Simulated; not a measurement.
Program: an electronic-structure code.

input.yaml

```yaml
crystal:
  periodic: [false, false, false]
  atoms:
    - { symbol: Sn, position_ang: [0.283017, 0.0, 0.200276] }
    - { symbol: H, position_ang: [0.28831, 0.0, 1.913004] }
    - { symbol: H, position_ang: [1.899662, 0.0, -0.365347] }
    - { symbol: H, position_ang: [-0.525745, 1.397273, -0.371717] }
    - { symbol: H, position_ang: [-0.525745, -1.397273, -0.371717] }
basis:
  gaussian: { orbitals: def2-SVP }
hamiltonian:
  xc: pbe0
neb:
  order_check: false
  images: 7
  f_tol: 0.03
  max_iterations: 8
  final_atoms:
    - { symbol: Sn, position_ang: [0.283017, 0.0, 0.200276] }
    - { symbol: H, position_ang: [0.28831, 0.0, 1.913004] }
    - { symbol: H, position_ang: [1.899662, 0.0, -0.365347] }
    - { symbol: H, position_ang: [-0.525745, 1.397273, -0.371717] }
    - { symbol: H, position_ang: [-0.525745, -1.397273, -0.371717] }
  initial_path: idpp
```

Run as:

```bash
$ dft run input.yaml --threads 1 --pin off --max-ram 2048MiB --backend cpu --events-out ev --progress --plain --runs-dir out
```

**Question.** What happens when this is run?

**Answer.** The input was rejected before any iteration.

```
Error: invalid value for `neb.final_atoms`: is identical to crystal.atoms — the two endpoints must differ for a path to exist
```

Timing: the PBE0/def2-SVP path search behind this (5 atoms in its input) lasted 0.03 s of wall time on one thread of Intel Xeon 6975P-C (Granite Rapids). The host was shared, so the time is rough. The program was a development build.
